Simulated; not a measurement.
A relaxation, step by step

CH$_{6}$BF$_{2}$N, singlet, PBE0-D4/def2-TZVP. Settings:

```yaml
hamiltonian: {xc: pbe0, dispersion: d4}
relax: {f_tol: 0.005, max_steps: 200}
```

Start, a step off a saddle point along its unstable mode:

```csv
atom,x (Å),y (Å),z (Å)
B1,-0.7965,1.0655,0.3270
N2,0.5339,0.1966,-0.1202
C3,0.4585,-1.2585,-0.3442
F4,-1.9108,0.2506,0.2813
F5,-0.8323,2.2011,-0.4332
H6,0.5492,0.5489,0.8187
H7,-0.3986,1.2532,1.4806
H8,1.0890,0.6630,-0.8473
H9,-0.0180,-1.5346,-1.2933
H10,-0.1344,-1.6949,0.4537
H11,1.4598,-1.6908,-0.3233
```

```csv
step,energy less the last (meV),largest force component (eV/Å)
1,1208.0,2.963
2,731.2,1.772
3,365.7,1.323
4,186.3,1.337
5,118.1,0.804
6,90.8,0.340
7,50.7,0.137
8,42.8,0.696
9,20.0,0.139
10,7.2,0.107
11,1.8,0.170
12,0.3,0.027
13,0.1,0.027
14,0.0,0.009
15 (rejected trial),0.3,0.072
16,0.0,0.002
```

Step 2, positions (Å) and forces (eV/Å):

| atom | x | y | z | Fx | Fy | Fz |
| --- | --- | --- | --- | --- | --- | --- |
| B1 | -0.795 | 1.064 | 0.348 | -1.443 | 0.332 | 0.052 |
| N2 | 0.541 | 0.181 | -0.147 | -0.617 | 0.145 | 0.519 |
| C3 | 0.460 | -1.266 | -0.345 | 0.006 | 0.027 | 0.108 |
| F4 | -1.895 | 0.244 | 0.255 | 0.126 | 0.008 | -0.151 |
| F5 | -0.833 | 2.177 | -0.445 | 0.068 | 0.054 | -0.204 |
| H6 | 0.704 | 0.497 | 0.823 | 1.772 | -0.703 | -0.355 |
| H7 | -0.553 | 1.355 | 1.546 | 0.089 | -0.186 | -0.434 |
| H8 | 1.083 | 0.650 | -0.863 | 0.009 | 0.219 | 0.364 |
| H9 | -0.045 | -1.493 | -1.287 | 0.043 | 0.129 | 0.112 |
| H10 | -0.123 | -1.703 | 0.464 | -0.024 | 0.008 | -0.008 |
| H11 | 1.458 | -1.707 | -0.350 | -0.029 | -0.035 | -0.003 |

Step 4, positions (Å) and forces (eV/Å):

| atom | x | y | z | Fx | Fy | Fz |
| --- | --- | --- | --- | --- | --- | --- |
| B1 | -0.854 | 1.053 | 0.326 | 0.118 | 0.108 | 0.910 |
| N2 | 0.567 | 0.209 | -0.046 | 0.248 | 0.250 | 1.337 |
| C3 | 0.428 | -1.223 | -0.317 | 0.178 | -0.215 | -0.176 |
| F4 | -1.880 | 0.152 | 0.154 | 0.066 | 0.158 | -0.091 |
| F5 | -0.865 | 2.110 | -0.552 | -0.040 | -0.055 | -0.075 |
| H6 | 1.076 | 0.376 | 0.851 | -0.205 | -0.319 | -1.197 |
| H7 | -0.661 | 1.388 | 1.535 | -0.264 | -0.174 | -0.836 |
| H8 | 1.058 | 0.688 | -0.791 | 0.051 | 0.106 | -0.048 |
| H9 | -0.154 | -1.364 | -1.230 | 0.037 | 0.069 | 0.094 |
| H10 | -0.121 | -1.680 | 0.502 | -0.007 | -0.041 | 0.029 |
| H11 | 1.405 | -1.709 | -0.433 | -0.181 | 0.113 | 0.053 |

Step 11, positions (Å) and forces (eV/Å):

```json
{"atom": "B1", "x": "-0.845", "y": "1.012", "z": "0.305", "Fx": "-0.042", "Fy": "0.045", "Fz": "0.008"}
{"atom": "N2", "x": "0.540", "y": "0.238", "z": "-0.167", "Fx": "0.020", "Fy": "0.110", "Fz": "-0.033"}
{"atom": "C3", "x": "0.442", "y": "-1.222", "z": "-0.127", "Fx": "0.014", "Fy": "-0.170", "Fz": "0.046"}
{"atom": "F4", "x": "-1.809", "y": "0.543", "z": "-0.567", "Fx": "0.023", "Fy": "0.003", "Fz": "-0.011"}
{"atom": "F5", "x": "-0.541", "y": "2.345", "z": "0.104", "Fx": "-0.002", "Fy": "0.018", "Fz": "0.000"}
{"atom": "H6", "x": "1.291", "y": "0.575", "z": "0.429", "Fx": "-0.013", "Fy": "-0.013", "Fz": "-0.016"}
{"atom": "H7", "x": "-1.025", "y": "0.703", "z": "1.468", "Fx": "0.008", "Fy": "-0.015", "Fz": "0.005"}
{"atom": "H8", "x": "0.745", "y": "0.559", "z": "-1.112", "Fx": "-0.013", "Fy": "0.018", "Fz": "0.027"}
{"atom": "H9", "x": "-0.358", "y": "-1.530", "z": "-0.797", "Fx": "-0.012", "Fy": "-0.003", "Fz": "0.009"}
{"atom": "H10", "x": "0.183", "y": "-1.526", "z": "0.887", "Fx": "-0.010", "Fy": "0.017", "Fz": "-0.017"}
{"atom": "H11", "x": "1.378", "y": "-1.696", "z": "-0.422", "Fx": "0.026", "Fy": "-0.009", "Fz": "-0.018"}
```

Last step (16):

```xyz
11
angstrom
B -0.8506 1.0152 0.2997
N 0.5352 0.2375 -0.1746
C 0.4488 -1.2274 -0.1141
F -1.7955 0.5900 -0.6147
F -0.5250 2.3507 0.1548
H 1.2930 0.5839 0.4064
H -1.0598 0.6633 1.4451
H 0.7242 0.5500 -1.1248
H -0.3740 -1.5469 -0.7504
H 0.2264 -1.5177 0.9116
H 1.3770 -1.6984 -0.4391
```

Hardware: 4 CPU threads of an Arm Neoverse V1, shared host. Wall time about 40 s.
